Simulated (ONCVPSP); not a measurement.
Po: excitation energies, all-electron against ONCV

| Quantity | Value |
| --- | --- |
| Element | Po (Z = 84) |
| Generator | ONCVPSP 4.0.1 |
| Type | optimised norm-conserving Vanderbilt (ONCV) |
| Functional | revPBE |
| Relativity | scalar-relativistic |
| Frozen core | [Kr] 4d10 4f14 |
| Valence charge | 24 |
| Reference configuration | 5s2 5p6 5d10 6s1.75 6p4.25 |
| Partial waves | 5s+6s: rc 1.35 bohr, ncon 4, nbas 8, qcut 7.6 1/bohr, 2 projectors; 5p+6p: rc 1.30 bohr, ncon 5, nbas 8, qcut 12.5 1/bohr, 2 projectors; 5d: rc 1.70 bohr, ncon 3, nbas 8, qcut 10.4 1/bohr, 2 projectors, debl 1.7 Ha |
| Local potential | polynomial inside 1.10 bohr (lpopt 3, dvloc0 1 Ha) |
| Core correction | Teter function fitted to the true core (icmod 2), fcfact 0.35 |

Energies are relative to the spin-unpolarised reference configuration 5s2 5p6 5d10 6s1.75 6p4.25; without spin polarisation the order of configurations can differ from experiment.

```csv
valence configuration,charge,ΔE all-electron (eV),error AE − PS (meV)
5s2 5p6 5d10 6s2 6p4,0,-2.829,+0.3
5s2 5p6 5d10 6s2 6p3,+1,6.321,-3.3
5s2 5p6 5d10 6s2 6p2,+2,23.240,-10
5s2 5p6 5d10 6s2 6p0,+4,83.090,-36
```

The ONCVPSP run behind this took 4.7 s (wall time) on one thread (processor not recorded).
